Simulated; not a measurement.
Results of a calculation; reference values are marked as such.
Sn4+, 46 electrons, occupied as [Ar] 3d10 4s1.75 4p6 4d10 4f0.25 (fractional occupations, a model configuration). Code: a radial shooting solver on a logarithmic mesh with Libxc functionals. Model: scalar-relativistic Kohn-Sham, r2SCAN, spin-polarised, spherical densities, finite nucleus; open shells are filled with parallel spins first (spin-orbit coupling, left out, can overturn this in heavy ions); meta-GGA in the generalised Kohn-Sham scheme; Fermi nuclear charge, rms radius 4.6519 fm.

Unscreened Slater integrals over Kohn-Sham orbitals (eV). They are taken over the spin-up orbitals.

\begin{tabular}{lr}
integral & value \\ \hline
F0(4f,4f) & 8.1344 \\
F2(4f,4f) & 3.8634 \\
F4(4f,4f) & 2.4398 \\
F6(4f,4f) & 1.7627 \\
F0(4f,4d) & 10.908 \\
F2(4f,4d) & 3.0887 \\
F4(4f,4d) & 1.6050 \\
G1(4f,4d) & 2.8279 \\
G3(4f,4d) & 1.6426 \\
G5(4f,4d) & 1.1271 \\
F0(4f,4p) & 11.108 \\
F2(4f,4p) & 2.6580 \\
G2(4f,4p) & 1.5377 \\
G4(4f,4p) & 1.0122 \\
F0(4f,4s) & 11.172 \\
G3(4f,4s) & 1.0727 \\
F0(4d,4d) & 23.279 \\
F2(4d,4d) & 11.788 \\
F4(4d,4d) & 7.7935 \\
F0(4d,4p) & 25.223 \\
F2(4d,4p) & 12.765 \\
G1(4d,4p) & 16.208 \\
G3(4d,4p) & 10.004 \\
F0(4d,4s) & 25.963 \\
G2(4d,4s) & 12.227 \\
F0(4p,4p) & 27.749 \\
F2(4p,4p) & 14.605 \\
F0(4p,4s) & 28.746 \\
G1(4p,4s) & 19.588 \\
F0(4s,4s) & 29.875 \\
\end{tabular}

Derived for the open shells (J is the average intra-shell exchange parameter used in DFT+U). 4f: F4/F2 = 0.632, F6/F2 = 0.456, J = (286 F2 + 195 F4 + 250 F6)/6435 = 0.3141 eV.

Cost: the run behind this needed 0.24 s (wall time) on one thread (processor not recorded).
